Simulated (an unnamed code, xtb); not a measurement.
## C4H8O2Si2: 3 structures ranked

3 gas-phase structures of C4H8O2Si2, from a drawn sample of its isomers (lower ones may exist). Each was relaxed with GFN2-xTB; where two conformers were screened, the lower at r2SCAN-D4/def2-SVP is listed:

A. `C=CC#C[Si@H](O)O[SiH3]`, a singlet
B. `C#C[Si@]1(O)CC[SiH2]O1`, a singlet
C. `[SiH3]O[SiH2]c1ccco1`, a singlet

**Question.** Estimate their order in r2SCAN-D4/def2-SVP energy at these geometries, lowest first.

**Answer.** Calculated order at r2SCAN-D4/def2-SVP: B (0.0), C (88.1), A (100.4) kJ/mol.

Energies above the lowest of each column, in kJ/mol; the last columns are at B3LYP/def2-SVP geometries:

```json
{"structure": "B", "GFN2-xTB": "106.3", "HF/STO-3G": "0.0", "r2SCAN-D4/def2-SVP": "0.0", "B3LYP/def2-SVP": "0.0", "CCSD(T)/def2-SVP + ΔMP2/def2-TZVPP": "0.0"}
{"structure": "C", "GFN2-xTB": "0.0", "HF/STO-3G": "57.4", "r2SCAN-D4/def2-SVP": "88.1", "B3LYP/def2-SVP": "75.3", "CCSD(T)/def2-SVP + ΔMP2/def2-TZVPP": "150.7"}
{"structure": "A", "GFN2-xTB": "87.3", "HF/STO-3G": "236.7", "r2SCAN-D4/def2-SVP": "100.4", "B3LYP/def2-SVP": "73.1", "CCSD(T)/def2-SVP + ΔMP2/def2-TZVPP": "100.9"}
```

CCSD(T)/def2-SVP + ΔMP2/def2-TZVPP puts B lowest; GFN2-xTB picks C. CCSD(T)/def2-SVP + ΔMP2/def2-TZVPP orders those it was run on as B (0.0), A (100.9), C (150.7) kJ/mol. Flexible structures stand in one conformer each, not always the lowest. A keeps a small imaginary mode. The ΔMP2 step shifts differences by up to 48.6 kJ/mol, which makes them less sure. ΔMP2 is the change of the MP2 energy from the smaller to the larger basis.

Programs: unnamed code, xtb 6.7.1.

Wall time of the runs with 16 atoms in the input: unnamed code (15 runs), 0.24 to 99 s each. They ran on 4 threads of Arm Neoverse V1. Each time covers all that its run computed. The hosts were shared, so the times are rough. The unnamed code was a development build.
